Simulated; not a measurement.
The gradient vanishes at this geometry of B2Br4.

```xyz
6

B      0.0000    -0.1284    -0.8501
B      0.0000    -0.3866     0.6990
Br     0.0000    -0.4858    -2.6857
Br     0.0000    -1.3217     2.3186
Br     1.6171     0.9883     0.1327
Br    -1.6171     0.9883     0.1327
```
Charge 0, spin multiplicity 1.

**Question.** Is this stationary point a minimum or a saddle point for PBE0-D3(BJ)/def2-TZVP, restricted as run? Give the evidence from the Hessian.

**Answer.** First-order saddle, 313i cm⁻¹. Vibrational wavenumbers (cm⁻¹): 313i, 69, 75, 106, 131, 151 (the lowest ones). The lowest imaginary mode moves mainly B1, B2. Stepping along it and relaxing lowers the energy by 30.6 kcal/mol: the atoms rearrange to a network that is three-dimensional, 5 bonds (2 B with 3 neighbours, 4 Br with 1 neighbour), SMILES BrB(Br)B(Br)Br, and the point group is then D2d (very flat minimum (lowest mode 20 cm⁻¹; its symmetry is not resolved)). The finite-difference Hessian keeps the D3 coordination weights fixed.
